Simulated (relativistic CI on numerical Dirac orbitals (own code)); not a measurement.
# Sensitivity of the levels of Es46+ to α and to the nuclear radius

Calculated at this level of theory: Dirac-Coulomb-Breit CI, orbitals from a KLI potential per configuration, derivatives by finite differences, unscaled Slater integrals, QED left out (own radial code, finite nucleus).

Configuration list (outside the closed core [Kr] 4d10): 4f7.

With x = (α/α₀)² − 1 an excitation energy changes as ω = ω₀ + qx; K = 2q/ω₀ is the relative enhancement. Terms are leading LS components, so labels can repeat. The field-shift factor is F = δν/δ⟨r²⟩ for the transition from the lowest level.

Lowest level 4f7 4D°_7/2.

```
       Level  ω₀ (cm⁻¹)  q (cm⁻¹)     K  F (GHz/fm²)
 4f7 8S°_7/2     105349    137700  2.61         21.2
 4f7 4D°_5/2     161709    135300  1.67         22.7
 4f7 4H°_9/2     162665    127200  1.56         21.8
4f7 4K°_17/2     175468    122900   1.4         22.1
 4f7 4D°_7/2     191125    154700  1.62         26.3
4f7 4H°_11/2     194477    134000  1.38         23.9
4f7 2I°_13/2     201384    131000   1.3         23.8
 4f7 6P°_3/2     203498    161100  1.58         27.5
 4f7 4G°_9/2     214176    135400  1.26         24.6
4f7 4K°_15/2     221143    144400  1.31         26.3
4f7 4H°_11/2     242520    139900  1.15         26.3
 4f7 4D°_5/2     243658    156000  1.28         28.2
 4f7 8S°_7/2     251903    240200  1.91         39.2
```

At this charge energies of transitions that change n are usually good to better than 1 %, and those within a shell (Δn = 0) to a few per cent.
